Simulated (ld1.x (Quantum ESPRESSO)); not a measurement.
# Pu (Z = 94) PAW: all-electron and pseudo phase curves

ld1.x (Quantum ESPRESSO) 7.5 input, shortened:

```
&input
   title='Pu', zed=94., rel=1, dft='PBE', iswitch=3,
   config='[Rn] 5f5 6d1 7s2 7p0'
 /
 &inputp
   pseudotype=3, lpaw=.true., tm=.true., lloc=-1, rcloc=1.40,
   nlcc=.true., rcore=1.75,
   which_augfun='BESSEL', rmatch_augfun=1.05
 /
8
6S  1  0   2.00   0.00  1.80  1.95  0.0
7S  2  0   2.00   0.00  1.80  1.95  0.0
6P  2  1   6.00   0.00  2.35  2.65  0.0
7P  3  1   0.00   0.00  2.35  2.65  0.0
6D  3  2   1.00   0.00  3.20  3.55  0.0
6D  3  2   0.00   0.90  3.20  3.55  0.0
5F  4  3   5.00   0.00  1.45  1.85  0.0
5F  4  3   0.00   0.35  1.45  1.85  0.0
 &test
   configts(1)='5f5 6s2 6p6 6d1 7s2 7p0'
 /
```

The phase is arctan(r·u′/u) with u = r·R(r), unwrapped; energies in Ry, scanned from -6 to 5 Ry. A pole is an energy at which the radial function vanishes at the test radius. The pseudo phase is shifted by a multiple of π to meet the all-electron one at the reference energy, and phase errors are pseudo minus all-electron; the curves can meet again beyond the range given. Levels narrower than the energy grid can be missing from the lists of poles.

Problem. For each channel, where are the poles, and over which energies does the pseudopotential scatter like the atom?

Solution.

```
channel  radius (bohr)  reference energy (Ry)  poles, all-electron      poles, pseudo  unbroken range about the reference energy with phases within 0.05 rad  phase error 1 Ry above the reference energy (rad)
      s           3.86                  -0.32           0.58, 4.91         0.58, 4.83                                                        the whole range                                             -0.000
      p           3.86                  -0.08          -1.78, 1.65        -1.78, 2.09                                                              below 0.4                                             +0.043
      d           3.86                  -0.16           0.18, 3.37  -0.67, 0.15, 1.60                                                            -0.2 to 1.1                                             -0.001
      f           3.86                  -0.38          -0.36, 2.18        -0.36, 2.18                                                        the whole range                                             +0.000
```

Note: ghost state, extra bound levels that the all-electron valence spectrum of the same l lacks: s at -139.5 eV (p, d not tested). A true bound ghost makes a file unfit for plane-wave use. Its overlap operator is not positive definite in a basis up to 400 Ry (lowest eigenvalue p -0.18, d -0.66), so the file is unfit for use: the generalised eigenproblem breaks down once the basis is large enough, and its test numbers describe a broken file.

Phases in the d channel:

```csv
E (Ry),all-electron,pseudo
-6.00,1.464,4.606
-5.74,1.461,4.604
-5.48,1.459,4.602
-5.22,1.456,4.599
-4.96,1.453,4.596
-4.70,1.450,4.593
-4.44,1.446,4.590
-4.18,1.442,4.586
-3.92,1.438,4.582
-3.66,1.433,4.578
-3.40,1.427,4.573
-3.14,1.421,4.568
-2.88,1.414,4.562
-2.62,1.406,4.555
-2.36,1.396,4.547
-2.10,1.385,4.539
-1.84,1.370,4.529
-1.58,1.351,4.517
-1.32,1.326,4.506
-1.06,1.287,4.502
-0.80,1.220,4.630
-0.54,1.060,0.808
-0.28,0.184,0.110
-0.02,-1.351,-1.365
0.24,-1.606,-1.625
0.50,-1.721,-1.733
0.76,-1.823,-1.826
1.02,-1.969,-1.976
1.28,-2.291,-2.753
1.54,-3.235,-4.620
1.80,-4.116,-4.880
2.06,-4.406,-5.048
2.32,-4.530,-5.280
2.58,-4.601,-5.749
2.84,-4.647,-6.568
3.10,-4.682,-7.145
3.36,-4.711,-7.404
3.62,-4.737,-7.536
3.88,-4.762,-7.614
4.14,-4.789,-7.666
4.40,-4.820,-7.704
4.66,-4.860,-7.732
4.92,-4.919,-7.754
```

The phases are scanned on a grid, which can step over a narrow ghost, so a range of agreement may be shorter than given.

Run time: the run behind this needed 1.9 s of wall time on one thread (processor not recorded).
